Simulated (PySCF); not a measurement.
Predicted spectroscopic data

Non-relativistic, a single conformation, averaged over atoms made equivalent by symmetry, fast rotation or ring inversion, isolated molecule. PBE0/pcSseg-1 with gauge-including orbitals; GFN2-xTB structure; PySCF 2.14.

Scale: TMS for $^{1}$H, $^{13}$C (reference shieldings calculated alike). Splittings of carbon signals by F and P are missing where no couplings were computed. Where no couplings were computed, multiplicities follow the n + 1 count of equivalent neighbours, and m marks all less simple cases (inequivalent or close neighbours, rings, F or P nearby). Shifts are as computed. Against solution values, carbons near 30 ppm lie about +3 ppm off and those near 130 ppm about +5 ppm. Of 1309 compounds with measured shifts, 239 miss one by over three times the rms of a fit or turn the order of signals round; such compounds aren't used in these exercises.

Compound 1 (C₅H₁₀F₂O₂Si). $^{1}$H NMR (500 MHz, computed): δ 6.18 (m, 1H), 3.85 (d, 3H), 3.64 (s, 3H), 3.57 (m, 1H), 3.47 (m, 1H), 0.59 (m, 1H). $^{13}$C{$^{1}$H} NMR (computed): δ 125.9 (CH), 63.8 (CH), 61.2 (CH), 60.0 (CH3), 10.6 (CH). Structure: SMILES [SiH3][C@H]1[C@@H](OC)[C@@H]1OC(F)F.

Compound 2 (C₆H₁₂OSi). $^{1}$H NMR (500 MHz, computed): δ 12.54 (s, 1H), 5.98 (br s, 1H), 5.44 (br s, 1H), 2.01 (s, 3H), 0.35 (s, 6H). $^{13}$C{$^{1}$H} NMR (computed): δ 254.2 (CH), 153.0 (C), 133.1 (CH2), 25.5 (CH3), -5.3 (CH3). Structure: `[Si](C(=C)C)(C)(C)C=O`.

Compound 3 (C₆H₁₃FOSi). $^{1}$H NMR (500 MHz, computed): δ 5.86 (m, 1H), 5.19 (m, 2H), 5.06 (q, 2H), 4.54 (s, 2H), 2.07 (s, 3H), 0.24 (t, 3H). $^{13}$C{$^{1}$H} NMR (computed): δ 157.6, 126.6, 80.5, 66.6, 23.1, -2.6. Structure: `C[SiH2]OC/C(C)=C\CF`.

Time and hardware: 3 timed runs behind this (PBE0/pcSseg-1 NMR shielding; inputs of 20 to 22 atoms) took 63 to 88 s of wall time each, on one thread of Arm Neoverse N1 or Arm Neoverse V1. The hosts were shared, so the times are rough.
